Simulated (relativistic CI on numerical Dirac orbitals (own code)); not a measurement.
**Th⁸³⁺: sensitivity of the levels to the model**

Base calculation: Dirac-Coulomb-Breit CI, KLI orbitals optimised for each configuration, a model potential for QED, unscaled Slater integrals.

Configurations in the expansion (outside the closed core 1s2): 2s²2p³, 2s2p⁴, 2p⁵, 2s²2p²3s, 2p⁴3s, 2s²2p²3p, 2p⁴3p, 2s²2p²3d, 2p⁴3d, 2s2p³3s, 2s2p³3p, 2s2p³3d, 2s²2p²4s, 2s²2p²4p, 2s²2p²4d, 2s²2p²4f, 2s²2p3s², 2s²2p3s3p, 2s²2p3s3d, 2s²2p²5s, 2s²2p3p², 2s²2p²5p, 2s²2p²5d, 2s²2p²5f, 2s2p³4s, 2s²2p²5g, 2s²2p3p3d, 2s2p³4p, 2s2p³4d, 2s2p²3s², 2s2p³4f, 2s²2p3d², 2s2p²3s3p, 2s2p²3s3d, 2s2p²3p², 2s2p²3p3d. Levels of other configurations are missing.

Variants: (1) valence Slater integrals scaled by 0.9; (2) Breit term removed; (3) only the first 3 configurations. Shifts of the energy above 2s²2p³ ²P°3/2, in eV, for the lowest level and the first level of each name with at least 55 % of one term (blank where a level changes its place among those of its configuration and J or its character, or is not in the variant):

| Level | Base | Δ(1) | Δ(2) | Δ(3) |
| --- | --- | --- | --- | --- |
| 2s²2p³ ²P°3/2 | 0.0 | 0.0 | 0.0 | 0.0 |
| 2s²2p³ ⁴S°3/2 | 3539.7 | +4.8 | +39.9 | -0.8 |
| 2s²2p³ ²D°5/2 | 3561.3 | +0.7 | +58.7 | -0.8 |
| 2s²2p³ ²P°1/2 | 3636.4 | -4.2 | +34.4 | -1.0 |
| 2s2p⁴ ⁴P5/2 | 4022.5 | +6.9 | +15.2 | -0.9 |
| 2s2p⁴ ²S1/2 | 4165.0 | -5.3 | -5.0 | -0.6 |
| 2s2p⁴ ⁴P3/2 | 7603.1 | +9.0 | +43.0 | -1.5 |
| 2s2p⁴ ²D5/2 | 7647.0 | +2.6 | +63.6 | -1.3 |
| 2s2p⁴ ²P1/2 | 7743.3 | -4.7 | +42.2 | -1.0 |
| 2s2p⁴ ²D3/2 | 7747.6 | -6.3 | +52.6 | -0.9 |
| 2p⁵ ²P°3/2 | 8280.9 | -0.6 | +9.5 | -0.3 |
| 2p⁵ ²P°1/2 | 11863.5 | +0.6 | +49.4 | -0.6 |
| 2s²2p²3s ⁴P3/2 | 16506.7 | +4.0 | +63.3 |  |
| 2s²2p²3s ²P1/2 | 16520.1 | +2.6 | +63.5 |  |
| 2s²2p²3s ²D5/2 | 16525.2 | +0.5 | +79.7 |  |
| 2s²2p²3s ²D3/2 | 16535.1 | -0.2 | +77.0 |  |
| 2s²2p²3p ²F°7/2 | 17714.5 | +1.3 | +83.1 |  |
| 2s²2p²3p ²D°5/2 | 17753.7 | -2.2 | +78.9 |  |
| 2s²2p²3d ⁴D1/2 | 17840.8 | +3.9 | +62.3 |  |
| 2s²2p²3d ²G7/2 | 17847.3 | +0.9 | +86.0 |  |
| 2s²2p²3d ²G9/2 | 18090.2 | +1.4 | +89.0 |  |
| 2s²2p²3d ²F7/2 | 18121.3 | -1.2 | +91.3 |  |

At this charge energies of transitions that change n are usually good to better than 1 %, and those within a shell (Δn = 0) to a few per cent.

Ionisation energy from the two ground configurations alone: base 25351.9 eV; Breit term removed 25381.7 eV. The NIST ASD value (theoretical) is 25360 eV.

LS names give the leading component of a level, which can be under half, so a name can repeat, a term be missing and a line seem to break the LS rules.

Time and hardware: 4 timed runs behind this took 0.05 to 2.8 s of wall time each, on one thread (processor not recorded).
